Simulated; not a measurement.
Reaction (ligand exchange at the Si–S bond): `[SiH3]S[SiH2]Cl` + `CO[Si](O)(O)O` → `CO[Si](O)(O)O[SiH3]` + `S[SiH2]Cl`

Program: an electronic-structure code. Geometries: PBE0-D4/def2-TZVP. ΔE: electronic, gas phase. CCSD(T)/CBS is the MP2 limit (def2-TZVPP, def2-QZVPP) plus CCSD(T) − MP2 in def2-TZVPP, frozen cores. DFT in def2-TZVPP. Each species was taken in one conformer, which may not be the lowest.

CCSD(T)/CBS gives -47.8 kJ/mol.

Problem. Another level gave -46.8 kJ/mol. Which?
A. PBE0-D4/def2-TZVPP
B. PBE-D4/def2-TZVPP
C. B2PLYP/def2-TZVPP
D. MP2/def2-TZVPP

Solution. D. MP2/def2-TZVPP -46.8, PBE0-D4 -38.3, B2PLYP -54.5, PBE-D4 -33.4 kJ/mol.

Largest T1 diagnostic among the species: 0.011.

From PBE to PBE0 (25 % exact exchange), in def2-TZVPP and without D4, ΔE moves by −4.4 kJ/mol. In def2-TZVPP, CCSD(T) changes the Hartree–Fock value by +22.3 kJ/mol (the triples alone add +4.3 kJ/mol) and MP2 changes it by +27.3 kJ/mol. The D4 term adds +3.7 kJ/mol with B3LYP and +1.5 kJ/mol with PBE0; it sums over pairs of atoms, weighted by their polarisabilities, and B3LYP, whose exchange is more repulsive, gets the larger term.

B3LYP here is the variant with VWN-RPA as its local correlation; programs differ in this.

CCSD(T)/CBS has its own doubt, a few kJ/mol and more with outer-core shells, so smaller differences from it don't rank the levels.

Wall-clock times of runs on species here (6 to 15 atoms): PBE-D4/def2-TZVPP single point (4 runs), 1.6 to 3 s each on 2 to 4 threads, plus one NVIDIA H100 GPU for one of the runs; PBE0-D4/def2-TZVP vibrational analysis (2 runs), 44 s to 3.2 min each on 2 to 4 threads. They ran on AMD EPYC 7R13 or Arm Neoverse V2 (where recorded). Some hosts and some GPUs were shared with other jobs. The program was a development build.
